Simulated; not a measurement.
Question: Bh+, configuration [Rn] 5f14 6d4 7s2 (the NIST ground configuration). All-electron calculation, scalar-relativistic Kohn-Sham, r2SCAN, spin-polarised, spherical densities, finite nucleus; open shells are filled with parallel spins first (spin-orbit coupling, left out, can overturn this in heavy ions); meta-GGA in the generalised Kohn-Sham scheme; Fermi nuclear charge, rms radius 5.97 fm (estimated from 0.836 A^(1/3) + 0.57 fm). Program: a radial shooting solver on a logarithmic mesh with Libxc functionals. Some entries of the table are withheld. Estimate them.

orbital  occ.  eigenvalue (eV)  <r^2> (bohr^2)  <1/r> (bohr^-1)
1s down     1        -170046.5       0.0001649            166.9
1s up       1        -170046.5       0.0001649            166.9
2s up       1        -33903.63        0.002411            39.44
2s down     1        -33903.48        0.002411            39.44
2p up       3        -26274.71        0.002397            29.47
2p down     3        -26274.58        0.002397            29.47
3s up       1        -8988.609         0.01558            14.23
3s down     1        -8988.598         0.01558            14.23
3p up       3        -6933.061         0.01807            11.51
3p down     3        -6933.046         0.01807            11.51
3d up       5        -5556.359         0.01534            10.43
3d down     5        -5556.280         0.01534            10.43
4s up       1        -2510.568         0.06988            6.227
4s down     1        -2510.479         0.06989            6.227
4p up       3        -1842.576         0.08609            5.200
4p down     3        -1842.516         0.08609            5.200
4d up       5        -1315.589         0.09296            4.666
4d down     5        -1315.501         0.09296            4.666
4f up       7        -808.3682         0.08551            4.312
4f down     7        -808.2766         0.08550            4.312
5s up       1        -623.8019          0.2775            2.908
5s down     1        -623.5077          0.2775            2.908
5p up       3        -406.4885          0.3650            2.425
5p down     3        -406.2600          0.3652            2.424
5d up       5        -218.9960          0.4781            2.060
5d down     5        -218.8194          0.4778            2.060
6s up       1        -109.1014           1.254            1.274
6s down     1        -108.0951           1.230            1.286
6p up       3         -55.3081           2.009           0.9731
6p down     3         -52.8826           1.948           0.9918
5f up       7         -46.5792          0.8188              (1)
5f down     7         -46.0922          0.8017              (2)
7s up       1         -16.1179           7.733           0.4837
6d up       4         -14.3458           4.690           0.6338
7s down     1         -13.7764           8.826           0.4470
6d down     0         -11.0906           5.142           0.6207

Answer: 
(1) 5f up <1/r> (bohr^-1): 1.573
(2) 5f down <1/r> (bohr^-1): 1.582

The calculation behind this took 0.36 s of wall time on one thread (processor not recorded).
